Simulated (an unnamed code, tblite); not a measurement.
Forces on trans-Ti(THF)2F4 (C8H16F4O2Ti) at its PBE-D4/def2-SVP geometry. The state is a singlet with charge 0.

The xTB rows come from tblite. Single mean-field runs in def2-TZVP are fitted with def2-universal-jkfit. Another isomer (singlet) lies 0.43 eV lower at PBE0-D4/def2-TZVP; other spin states weren't run for this one.

GFN1-xTB (tblite), largest force 1.17 eV/Å:

```xyz
31
positions Å, forces eV/Å
C     2.073    2.075   -0.890   -0.292   -0.329    0.281
C     3.538    2.135   -1.319    0.239    0.336   -0.227
C     4.039    0.718   -1.001    0.294   -0.243   -0.291
C     3.327    0.430    0.313   -0.354    0.162    0.328
C    -2.520   -1.380   -0.667    0.340    0.261    0.136
C    -3.792   -2.037   -0.138   -0.282   -0.343   -0.185
C    -4.112   -1.183    1.097   -0.467    0.123    0.153
C    -2.726   -0.944    1.685    0.473   -0.036   -0.109
F    -0.122   -0.328   -1.251    0.337    0.334    0.993
F    -0.326    0.190    2.264    0.464    0.033   -0.985
F    -0.390    1.808    0.237    0.042   -1.080    0.180
F     1.204   -1.309    0.811   -0.914    0.702   -0.176
O     2.026    1.061    0.165    0.195    0.037   -0.211
O    -1.850   -0.867    0.523   -0.216   -0.074    0.007
Ti    0.090    0.087    0.508    0.023    0.078   -0.049
H     1.669    3.018   -0.479    0.274   -0.261   -0.091
H     1.403    1.729   -1.704    0.303    0.130    0.153
H     3.645    2.412   -2.386   -0.082   -0.217    0.483
H     4.094    2.883   -0.717   -0.267   -0.360   -0.242
H     3.707    0.001   -1.780    0.126    0.367    0.340
H     5.141    0.648   -0.914   -0.540    0.107    0.011
H     3.143   -0.637    0.533    0.275    0.332   -0.184
H     3.844    0.904    1.177   -0.157   -0.171   -0.336
H    -1.823   -2.064   -1.184   -0.289    0.080    0.248
H    -2.727   -0.523   -1.340   -0.050   -0.276    0.256
H    -4.602   -2.044   -0.893    0.372    0.095    0.374
H    -3.594   -3.088    0.160   -0.067    0.500   -0.108
H    -4.576   -0.220    0.796    0.239   -0.449    0.103
H    -4.793   -1.680    1.816    0.374    0.157   -0.357
H    -2.608   -0.007    2.258   -0.221   -0.230   -0.237
H    -2.385   -1.788    2.321   -0.173    0.232   -0.257
```

GFN2-xTB (tblite), largest force 0.96 eV/Å:

```
C -0.082 -0.511 0.306
C 0.312 0.376 -0.256
C 0.345 -0.247 -0.336
C -0.472 0.278 0.134
C 0.204 0.243 0.435
C -0.345 -0.392 -0.180
C -0.528 0.122 0.144
C 0.387 -0.056 -0.382
F 0.299 0.256 0.789
F 0.484 0.076 -0.787
F -0.034 -0.819 0.184
F -0.833 0.454 -0.148
O 0.004 0.032 -0.042
O 0.034 0.004 -0.022
Ti 0.012 0.044 -0.128
H 0.241 -0.318 -0.091
H 0.289 0.100 0.240
H -0.054 -0.221 0.567
H -0.289 -0.414 -0.261
H 0.105 0.410 0.395
H -0.598 0.105 -0.027
H 0.272 0.441 -0.183
H -0.170 -0.132 -0.339
H -0.267 0.126 0.256
H -0.015 -0.248 0.284
H 0.410 0.063 0.438
H -0.070 0.566 -0.108
H 0.280 -0.501 0.103
H 0.387 0.204 -0.421
H -0.174 -0.288 -0.277
H -0.137 0.247 -0.289
```

PBE-D4/def2-TZVP (unnamed code), largest force 0.51 eV/Å:

```
C -0.127 0.244 -0.265
C 0.133 0.222 -0.101
C 0.155 -0.171 -0.126
C 0.267 -0.192 0.160
C -0.080 -0.077 -0.373
C -0.118 -0.203 -0.113
C -0.226 0.093 0.096
C -0.109 -0.002 0.365
F 0.033 -0.075 -0.400
F 0.004 0.060 0.446
F -0.231 0.453 -0.036
F 0.166 -0.400 0.099
O -0.137 -0.008 0.157
O 0.176 0.052 0.016
Ti 0.010 -0.045 -0.073
H 0.147 -0.263 -0.090
H 0.211 0.105 0.198
H -0.048 -0.090 0.285
H -0.147 -0.198 -0.147
H 0.083 0.188 0.205
H -0.299 0.035 -0.004
H 0.119 0.312 -0.089
H -0.152 -0.102 -0.233
H -0.207 0.162 0.182
H 0.029 -0.221 0.210
H 0.226 0.023 0.199
H -0.043 0.277 -0.072
H 0.130 -0.249 0.074
H 0.203 0.118 -0.190
H -0.084 -0.257 -0.187
H -0.085 0.210 -0.196
```

Wall-clock times with 31 atoms in the input: PBE-D4/def2-TZVP single point in the unnamed code, 7 s on one NVIDIA H100 GPU, with 2 threads of AMD EPYC 7R13. The times give a sense of scale. The hosts and some GPUs were shared, so the times are rough. The unnamed code was a development build.
